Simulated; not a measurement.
Species: the lutetium ion Lu2+. Configuration: [Xe] 4f14 6s1.

All-electron calculation, non-relativistic Kohn-Sham, BLYP, spin-polarised, spherical densities, point nucleus; open shells are filled with parallel spins first (spin-orbit coupling, left out, can overturn this in heavy ions); relativity is left out, which matters for an element this heavy. Program: a radial shooting solver on a logarithmic mesh with Libxc functionals.

Energy parts (hartree):
total: -13855.6585
kinetic: 13852.4189
electron-nucleus: -32952.1065
Hartree: 5530.7241
exchange-correlation: -286.6950

Orbitals (lengths in bohr, moments of r in powers of bohr; r(max) is where P^2 peaks):
| orbital | occ. | eigenvalue (hartree) | r(max) | <r^4> |
|---|---|---|---|---|
| 1s up | 1 | -2149.423 | 0.01416 | 9.346e-07 |
| 1s down | 1 | -2149.423 | 0.01416 | 9.346e-07 |
| 2s up | 1 | -350.2793 | 0.07725 | 0.0001539 |
| 2s down | 1 | -350.2789 | 0.07725 | 0.0001539 |
| 2p up | 3 | -335.1137 | 0.06001 | 0.00009716 |
| 2p down | 3 | -335.1134 | 0.06001 | 0.00009716 |
| 3s up | 1 | -79.15057 | 0.2130 | 0.005465 |
| 3s down | 1 | -79.15031 | 0.2130 | 0.005465 |
| 3p up | 3 | -72.19679 | 0.2009 | 0.004909 |
| 3p down | 3 | -72.19652 | 0.2009 | 0.004909 |
| 3d up | 5 | -59.23208 | 0.1590 | 0.003390 |
| 3d down | 5 | -59.23180 | 0.1590 | 0.003390 |
| 4s up | 1 | -15.74393 | 0.4816 | 0.1326 |
| 4s down | 1 | -15.74338 | 0.4816 | 0.1326 |
| 4p up | 3 | -12.89801 | 0.4837 | 0.1489 |
| 4p down | 3 | -12.89741 | 0.4837 | 0.1489 |
| 4d up | 5 | -7.74571 | 0.4831 | 0.2009 |
| 4d down | 5 | -7.74498 | 0.4831 | 0.2008 |
| 4f up | 7 | -1.18816 | 0.4608 | 1.043 |
| 4f down | 7 | -1.18687 | 0.4608 | 1.030 |
| 5s up | 1 | -2.49312 | 1.135 | 4.965 |
| 5s down | 1 | -2.49007 | 1.135 | 4.938 |
| 5p up | 3 | -1.72465 | 1.237 | 8.385 |
| 5p down | 3 | -1.72057 | 1.237 | 8.270 |
| 6s up | 1 | -0.61751 | 2.950 | 197.6 |
| 6s down | 0 | -0.59259 | 2.924 | 197.7 |

The highest occupied level is 6s up at -16.803 eV. For comparison, the ionisation energy in NIST's Atomic Spectra Database is 20.959 eV (measured). In exact Kohn-Sham theory the highest level is minus the ionisation energy, but local and semilocal functionals leave it too shallow, through self-interaction and a potential that decays too fast; potentials with the right tail come closer. Virial ratio -V/T = 2.00023. The electron density at the nucleus is 2.558e+05 e/bohr^3. Spin moment in Bohr magnetons: 1. Summed over all electrons, <r^2> = 44.90 bohr^2, which gives a Langevin (diamagnetic) susceptibility term of -35.6 x 10^-6 cm^3/mol. The spin density at the nucleus is 13.96 e/bohr^3 (1s 0.04, 2s 0.01, 3s 0.01, 4s -0.01, 5s -0.09, 6s 14.00).

The run behind this took 0.31 s of wall time on one thread (processor not recorded).
